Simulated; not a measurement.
Initial-state core-level shifts of the bohrium ion Bh+ when its valence configuration changes from [Rn] 5f14 6d4 7s2. Calculated with a radial shooting solver on a logarithmic mesh with Libxc functionals: Dirac Kohn-Sham, PBEsol, spin-unpolarised, spherical densities, finite nucleus; open shells fill j = l - 1/2 first; Fermi nuclear charge, rms radius 5.97 fm (estimated from 0.836 A^(1/3) + 0.57 fm). Shifts are changes of the shell-averaged eigenvalues in eV (positive: less bound); the change of the density at the nucleus, which sets a Mossbauer isomer shift, is in e/bohr^3, on a base of 2.241e+07.

valence                    1s       4s       4d       6s  density at nucleus
5f14 6d3 7s2 7p1       -3.167   -3.242   -3.243   -3.201                +323
5f14 6d4 7s1 7p1       -1.147   -1.147   -1.147   -1.134                -805
5f14 6d4 7s1.5 7p0.5   -0.579   -0.579   -0.578   -0.572                -398
5f14 6d4.5 7s1.5       +0.707   +0.764   +0.765   +0.773                -514
5f12 6d6 7s2          -14.699  -16.623  -16.495   -8.835               +1284
5f13.5 6d4.5 7s2       -3.622   -4.087   -4.059   -2.252                +316
5f13 6d4 7s2 7p1      -10.042  -11.109  -11.052   -7.326                +937
5f14 6d3 7s1 7p2       -4.272   -4.351   -4.352   -4.292                -533
5f12 6d5 7s2 7p1      -17.563  -19.618  -19.490  -11.765               +1605

Timing: 10 timed runs behind this took 0.27 to 0.29 s of wall time each (median 0.28 s), on one thread (processor not recorded).
